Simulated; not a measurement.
Input:

Input:
```yaml
crystal:
  periodic: [false, false, false]
  atoms:
    - {symbol: C, position_ang: [-0.00000000, -0.00000000, -0.51434260]}
    - {symbol: O, position_ang: [0.00000000, 0.00000000, 0.58709749]}
    - {symbol: H, position_ang: [-0.00000000, -0.00000000, -1.61072432]}
basis:
  gaussian:
    orbitals: def2-TZVPD
hamiltonian:
  xc: {name: B97M-V}
total_charge: 1
output: {forces: true}
```

Task: What final total energy does it print?

Result: -113.57302 Eh (B97M-V/def2-TZVPD). The basis has 86 functions.

It need not be the lowest isomer of its formula.
